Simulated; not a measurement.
Reactions of ClF2ISn (`[F][Sn]([F])([Cl])[I]`).

Isolated molecules relaxed with PBE0-D4/def2-TZVP; ΔE leaves out vibrations. CBS: MP2 limit from def2 TZ/QZ plus the TZ coupled-cluster correction, frozen cores. This one scheme is used for every species. Functionals use def2-TZVPP. def2 core potentials past Kr. For Br, Ga, I, Sn outer-core shells are correlated without core-valence functions, which leaves a few kJ/mol of doubt a bond. Scalar relativity is left out up to krypton. Each species was taken in one conformer, which may not be the lowest.

```csv
reaction,CCSD/CBS(def2) (kcal/mol),LDA (SPW92) (kcal/mol),CCSD(T)/CBS(def2) (kcal/mol)
`[F][Sn]([F])([Cl])[I]` + `[CH3][Al]([F])[F]` → `[CH3][Sn]([F])([F])[Cl]` + `[F][Al]([F])[I]`,-10.0,-7.9,-9.8
`[F][Sn]([F])([Cl])[I]` + `[CH3][AlH][Br]` → `[F][Sn]([F])([Cl])[Br]` + `[CH3][AlH][I]`,5.7,5.6,5.7
`[F][Sn]([F])([Cl])[I]` + HBr → `[F][Sn]([F])([Cl])[Br]` + HI,3.4,3.5,3.6
`[F][Sn]([F])([Cl])[I]` + `CC[SiH2]P` → `[CH3][Sn]([F])([F])[I]` + `P[SiH2]CCl`,22.0,20.7,21.6
`[F][Sn]([F])([Cl])[I]` + CH₄ → `[CH3][Sn]([F])([F])[I]` + HCl,17.8,16.4,17.7
`[F][Sn]([F])([Cl])[I]` + HCl → `[F][Sn]([F])([Cl])[Cl]` + HI,7.8,7.3,8.0
`[F][Sn]([F])([Cl])[I]` + H₂ → `[F][SnH]([F])[I]` + HCl,13.3,10.8,14.3
`[F][Sn]([F])([Cl])[I]` → `ClI` + `[F][Sn][F]`,48.2,47.0,48.8
`[F][Sn]([F])([Cl])[I]` + CH₄ → `[CH3][Sn]([F])([F])[Cl]` + HI,23.8,21.8,23.9
`[F][Sn]([F])([Cl])[I]` + `[F][GaH][SiH3]` → `[F][Sn]([F])([SiH3])[Cl]` + `[F][GaH][I]`,-13.8,-14.5,-13.5
```

Largest T1 diagnostic: 0.017, for `[F][Sn][F]`.

Wall times of runs on species here (2 to 13 atoms): PBE0-D4/def2-TZVPP single point (22 runs), 0.05 to 9.6 s each on 2 to 4 threads; PBE0-D4/def2-TZVP vibrational analysis (21 runs), 0.15 s to 3.4 min each on 2 to 4 threads, plus one NVIDIA H100 GPU for one of the runs. They ran on various AMD EPYC, Arm Neoverse and Intel Xeon processors (where recorded). Some hosts and some GPUs were shared, so the times are rough. The program was a development build.
